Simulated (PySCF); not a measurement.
BClH₅N, neutral, multiplicity 1. Atoms are numbered in the order given.

```xyz
8

B      0.8141    -0.4313     0.0000
H      1.4325    -0.5810     1.0162
H      1.4325    -0.5810    -1.0162
Cl    -0.1563     1.1689     0.0000
N     -0.3494    -1.5824     0.0000
H     -0.9419    -1.4797    -0.8209
H      0.0522    -2.5173     0.0000
H     -0.9419    -1.4797     0.8209
```

Geometry optimised at B3LYP-D3(BJ)/def2-TZVP.

Method: B3LYP/def2-TZVPD run with PySCF.

```json
{
 "total_energy": "-542.93957 hartree",
 "point_group": "Cs",
 "highest_occupied_level": "-7.08 eV",
 "lowest_empty_level": "-1.02 eV",
 "orbital_gap": "6.06 eV",
 "dipole_moment": "6.02 D",
 "quadrupole, principal values (traceless, Buckingham form, about the centre of nuclear charge)": "-6.17, -2.88, 9.04 D·Å",
 "mean_static_polarisability": "45.2 bohr³ (6.69 Å³)",
 "polarisability_principal_values": "40.1, 43.4, 52.0 bohr³"
}
```
